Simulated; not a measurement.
Molecular dynamics of BH₇N₂O

input.yaml

```yaml
crystal:
  periodic: [false, false, false]
  atoms:
    - { symbol: B, position_ang: [-0.010061, 0.294986, -0.101018] }
    - { symbol: O, position_ang: [0.084946, 0.090344, 1.561911] }
    - { symbol: H, position_ang: [-0.775192, -0.250916, 1.887217] }
    - { symbol: "N", position_ang: [1.23054, 0.130129, -0.834536] }
    - { symbol: H, position_ang: [1.463942, -0.838669, -1.076499] }
    - { symbol: H, position_ang: [2.058025, 0.599432, -0.460197] }
    - { symbol: "N", position_ang: [-1.227787, -0.318312, -0.607232] }
    - { symbol: H, position_ang: [-2.122142, -0.120412, -0.153845] }
    - { symbol: H, position_ang: [-1.346113, -0.281305, -1.623245] }
    - { symbol: H, position_ang: [-0.092107, 1.740835, 0.202209] }
    - { symbol: H, position_ang: [-0.052352, 1.23469, 1.140834] }
basis:
  gaussian: { orbitals: def2-SVP }
hamiltonian:
  xc: blyp
  dispersion: d4
md:
  timestep: 0.5
  n_steps: 200
  ensemble: nve
  temperature: 100.0
  initial_velocities: maxwell_boltzmann
  seed: 4684
```

Run as:

```bash
$ dft run input.yaml --threads 2 --pin off --max-ram 3072MiB --backend cpu --events-out ev --progress --plain --runs-dir out
```

It starts at the highest image of a converged band. Of that band: The profile has 2 maxima (images 4, 7) with wells between them (image 5): this band takes more than one step, which may be the mechanism or a detour left from its start path. Neighbouring images differ by up to 1.9 eV, so the band resolves the path poorly. A vibrational analysis at the climbing image gives one clearly imaginary mode, 1272i cm⁻¹: a first-order saddle point.

Output, in part (step lines, the closing report, with atoms numbered from 0):

```
md step     0: t =     0.00 fs  T =   100.0 K  F+E_penalty+E_count = -5811.77935358 eV  E_kin = 0.116334 eV  conserved = -5811.66301958 eV  (28 SCF iters)
[... lines left out ...]
Total energy: -5813.14311786 eV, -213.6290692915 hartree
Atom 0 at     0.007092    -0.339094     0.152639 Å, force     1.530693     0.846438    -3.901908 eV/Å
Atom 1 at     0.045000    -0.602739     1.486048 Å, force    -0.427013     0.431996     1.053253 eV/Å
Atom 2 at    -0.221912     0.281940     1.809715 Å, force     0.068516    -0.145978     0.900012 eV/Å
Atom 3 at     1.238902     0.190123    -0.595553 Å, force    -2.632153    -0.899798    -0.089460 eV/Å
Atom 4 at     1.001142     0.148296    -1.589442 Å, force     0.120328     0.363830    -0.304158 eV/Å
Atom 5 at     2.252874     0.163039    -0.549535 Å, force     0.122987    -0.379571     0.895180 eV/Å
Atom 6 at    -1.270158    -0.356673    -0.617607 Å, force     0.487032    -0.307256     1.755770 eV/Å
Atom 7 at    -2.077285    -0.539933    -0.000551 Å, force     0.176019    -0.094724    -0.338913 eV/Å
Atom 8 at    -1.542603    -0.492767    -1.593574 Å, force     0.553575     0.185099     0.030187 eV/Å
Atom 9 at     0.118976     9.824864    -1.691688 Å, force    -0.019283    -0.017854    -0.025141 eV/Å
Atom 10 at     0.525531    10.198261    -1.161327 Å, force     0.019298     0.017816     0.025180 eV/Å
Dipole moment:    -0.156129     0.138913    -0.252048 e Å
```

The steps, from the saved trajectory:

```tsv
time (fs)	T (K)	potential energy less start (eV)	conserved less start (meV/atom)
0.0	100	0.000	0.00
3.0	74	0.030	0.03
6.0	65	0.041	0.04
9.0	134	-0.039	0.04
12.0	329	-0.266	0.05
15.0	697	-0.695	0.01
18.0	1185	-1.263	-0.06
21.0	1535	-1.671	-0.07
24.0	1570	-1.710	-0.03
27.0	1451	-1.571	0.04
30.0	1539	-1.674	-0.06
33.0	1569	-1.709	-0.07
36.0	1440	-1.558	0.04
39.0	1427	-1.544	0.03
42.0	1552	-1.689	-0.03
45.0	1675	-1.832	-0.05
48.0	1699	-1.861	-0.01
51.0	1674	-1.830	0.02
54.0	1640	-1.792	-0.06
57.0	1498	-1.627	-0.07
60.0	1289	-1.383	0.03
63.0	1286	-1.379	0.06
66.0	1497	-1.626	-0.02
69.0	1624	-1.774	-0.10
72.0	1509	-1.640	-0.05
75.0	1330	-1.430	0.05
78.0	1318	-1.416	0.02
81.0	1412	-1.527	-0.04
84.0	1479	-1.605	-0.04
87.0	1528	-1.661	-0.02
90.0	1548	-1.684	-0.01
93.0	1449	-1.570	-0.04
96.0	1302	-1.399	-0.03
99.0	1238	-1.324	0.03
```

All steps were run. The conserved energy stayed within 0.12 meV per atom of its start (net change -0.0085 meV per atom), so the integration is sound. The kinetic energy rose, since the run started high on the potential surface and went downhill. It ends in pieces (BH5N2O + H2), so much of that is their flight and rotation, not heat. A run of 0.1 ps of so small a system gives no equilibrium averages. The orbitals stay closed-shell, which can raise the energy where a bond breaks towards radicals; this wasn't checked here.

Between its relaxed ends the band would form B1–H10, O2–H11 and break B1–O2, H10–H11. These pairs go: B1–H10 1.48 → 10.33 Å, O2–H11 1.23 → 11.13 Å, B1–O2 1.68 → 1.36 Å, H10–H11 1.07 → 0.77 Å. In the last frame they stand as before the step (other bonds may differ from the relaxed reactants and products). It ends as BH5N2O + H2. Pairs count as bonded within 1.25 times the sum of covalent radii (0.12 Å more for H–H).

Last frame:

```xyz
11
Properties=species:S:1:pos:R:3
B 0.007 -0.339 0.153
O 0.045 -0.603 1.486
H -0.222 0.282 1.810
N 1.239 0.190 -0.596
H 1.001 0.148 -1.589
H 2.253 0.163 -0.549
N -1.270 -0.357 -0.618
H -2.077 -0.540 -0.001
H -1.543 -0.493 -1.594
H 0.119 9.825 -1.692
H 0.525 10.198 -1.161
```

The run took 6.8 min on 2 threads of Intel(R) Xeon(R) Platinum 8259CL CPU @ 2.50GHz (Skylake/Cascade Lake) (shared host), peak memory 0.16 GiB.
